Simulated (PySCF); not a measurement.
Method: TPSS-D3(BJ)/def2-TZVP // TPSS-D3(BJ)/def2-SVP (PySCF). Isolated molecules, 0 K electronic values unless said otherwise. 

Reference species: [Ni(Cl)4]- (excited doublet) (charge -1, multiplicity 2).

| Property | Result |
|---|---|
| spin population on the central atom (Mulliken) | 0.78 |
| coordination number | 4 |
| charge on the central atom (Mulliken) | 0.47 e |

Changed species: [Os(Cl)4]- (M = Os, multiplicity 2; the reference has M = Ni, multiplicity 2).

Problem. Predict the effect on the spin population on the central atom (Mulliken), coordination number and charge on the central atom (Mulliken).

Solution. the spin population on the central atom (Mulliken) goes up by 0.12, to 0.90; the coordination number stays essentially unchanged; the charge on the central atom (Mulliken) rises by 0.22 e, to 0.69 e.
